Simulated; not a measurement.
input.yaml

```yaml
crystal:
  periodic: [false, false, false]
  atoms:
    - { symbol: Hf, position_ang: [0.0, 0.0, 0.0] }
    - { symbol: Cl, position_ang: [0.0, 0.0, 2.87] }
    - { symbol: Cl, position_ang: [2.3764, 0.0, -0.8392] }
    - { symbol: F, position_ang: [-0.9326, 1.6157, -0.6593] }
    - { symbol: F, position_ang: [-0.9326, -1.6157, -0.6593] }
    - { symbol: O, position_ang: [1.2429, 1.8744, 0.7473] }
    - { symbol: Si, position_ang: [2.6157, 1.7976, 1.7127] }
    - { symbol: H, position_ang: [3.0958, 0.4199, 1.7685] }
    - { symbol: H, position_ang: [3.6564, 2.6524, 1.149] }
    - { symbol: H, position_ang: [2.2896, 2.2536, 3.0608] }
    - { symbol: H, position_ang: [0.8691, 1.3107, 2.002] }
basis:
  gaussian: { orbitals: def2-SVP }
hamiltonian:
  xc: pbe
relax:
  f_tol: 0.15
  max_steps: 25
  restrain:
    - { distance: [0, 5], at: 3.27, k: 30.0 }
    - { distance: [10, 1], at: 2.57, k: 30.0 }
    - { distance: [0, 1], at: 2.52, k: 30.0 }
    - { distance: [10, 5], at: 1.01, k: 30.0 }
```

Command:

```bash
$ dft run input.yaml --threads 4 --pin off --max-ram 5120MiB --backend cpu --events-out ev --progress --plain --runs-dir out
```

Hardware: 4 threads of Arm Neoverse N1, on a shared host.

**Question.** Roughly how long does this run take, and how much memory?

**Answer.** 42 s, with a peak of 0.23 GiB, for 8 ionic steps.
